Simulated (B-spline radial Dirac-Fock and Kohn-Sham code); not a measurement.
## Ionisation of each subshell: Th⁴³⁺

System: thorium as Th⁴³⁺, [Kr] 4d10 4f1; nuclear rms radius 5.7848 fm (A = 232).

Calculated with a radial finite-basis atomic code, using ΔSCF Dirac-Fock with Breit, self-energy and vacuum polarisation, finite nucleus, configuration average. Correlation energy is missing from these numbers. Energies are counted from the vacuum level.

All terms are in eV, carry their sign (relaxation lowers the binding energy) and add up to the binding energy; ⟨r⟩ is the mean radius of the orbital in the initial state.

```tsv
subshell	−ε (Koopmans)	relaxation	Gaunt	retardation	self-energy	vacuum polarisation	binding energy	⟨r⟩ (bohr)
1s	112309.1	-74.28	-492.97	47.54	-312.41	75.54	111552.6	0.014
2s	22516.2	-33.67	-60.44	4.77	-50.29	11.67	22388.3	0.058
2p1/2	21735.9	-39.22	-101.46	10.04	-3.88	1.25	21602.6	0.048
2p3/2	18299.8	-33.69	-65.66	15.34	-4.57	-0.35	18210.9	0.057
3s	7103.6	-10.90	-12.64	1.01	-11.98	2.76	7071.9	0.151
3p1/2	6753.5	-12.09	-20.80	1.73	-1.24	0.33	6721.5	0.142
3p3/2	5946.3	-10.09	-13.29	3.20	-1.24	-0.10	5924.7	0.159
3d3/2	5396.2	-12.66	-9.41	0.86	0.75	-0.12	5375.6	0.138
3d5/2	5231.9	-11.92	-6.76	0.95	0.33	-0.11	5214.4	0.143
4s	3030.4	-1.98	-3.82	0.37	-3.63	0.84	3022.1	0.314
4p1/2	2871.2	-2.13	-6.09	0.56	-0.36	0.10	2863.3	0.310
4p3/2	2626.2	-1.71	-3.84	1.01	-0.38	-0.03	2621.2	0.337
4d3/2	2372.1	-1.94	-2.58	0.31	0.21	-0.04	2368.0	0.327
4d5/2	2323.3	-1.77	-1.81	0.34	0.09	-0.03	2320.1	0.335
4f	2032.9	-2.17	-0.39	0.10	0.17	-0.03	2030.6	0.310
```

For the deepest level, K (1s), the Breit terms make up -0.399 % of the binding energy, QED -0.212 % and orbital relaxation -0.067 %.

Going to the tabulated ground configuration of the next ion removes an electron from N6,7 (4f), computed at 2030.6 eV. NIST lists 2060 ± 100 eV as the ionisation energy of this species (theoretical), +29.39 eV from the computed value, within the stated uncertainty.
